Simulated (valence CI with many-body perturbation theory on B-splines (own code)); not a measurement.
Values are calculated unless marked as measured or tabulated.
Es⁷⁷⁺: what the settings do

Method: valence CI with perturbative core correlation (CI+MBPT): four valence electrons over a frozen Dirac-Fock core [Ar], radial functions for each j: 6 s, 6 p, 5 d, 5 f, 1 g, with the one-electron correlation potential Σ1 (screened to all orders), the two-electron term Σ2, the three-electron term Σ3, Breit, model QED; selected single and double excitations, second order for the rest, scaled by the run's own slope (own B-spline code, finite nucleus).

The last digits are not significant, and no measured levels were compared; by estimate large intervals hold to a few tenths of a per cent, small ones and those within an open d or f shell to about a per cent. Only levels of the ground parity were solved; by the run's estimate the other parity begins above the list, which can be wrong where configurations are misplaced.

The reference run has the lowest level (3d3/2^4) J=0 and an ionisation energy of 10398.4 eV. Its largest variational space holds 5115 state functions.

Levels are named by their leading jj configuration (3d3/2^4 stands for four electrons in 3d with j = 3/2), which in mixed levels can hold well under half, so a name can repeat and another be missing.

Changed runs:
A. highest l in the core sums 6 → 3; Breit term on → off
B. size limit of the variational space 10000 → 3000; second order for the rest on → off
C. QED terms on → off; highest l with Σ1, explicit Σ2 and valence Breit (higher l get mean screening factors) 3 → 2
D. Davidson iteration limit 60 → 1 (bad on purpose)

Excitation energies of the reference run in cm⁻¹, and shifts in cm⁻¹:

```
                 Level  Reference       A        B      C        D
   (3d3/2^3 3d5/2) J=1    2199990  +44252     +3.9  -5676      +48
   (3d3/2^3 3d5/2) J=4    2319000  +81412      +37  -5505      +71
   (3d3/2^3 3d5/2) J=2    2386260  +59931      +52  -5517      +93
   (3d3/2^3 3d5/2) J=3    2418980  +62446      +59  -5421     +100
Ionisation energy (eV)    10398.4   +15.7  -0.0001   -0.7  +0.0014
```

Run D: The Davidson iterations stopped at their limit.

Timing: 5 timed runs behind this (1 unconverged or failed) lasted 15 to 24 s of wall time each (median 21 s), on one thread of Intel Xeon Platinum 8259CL (Skylake/Cascade Lake). The hosts were shared, so the times are rough.
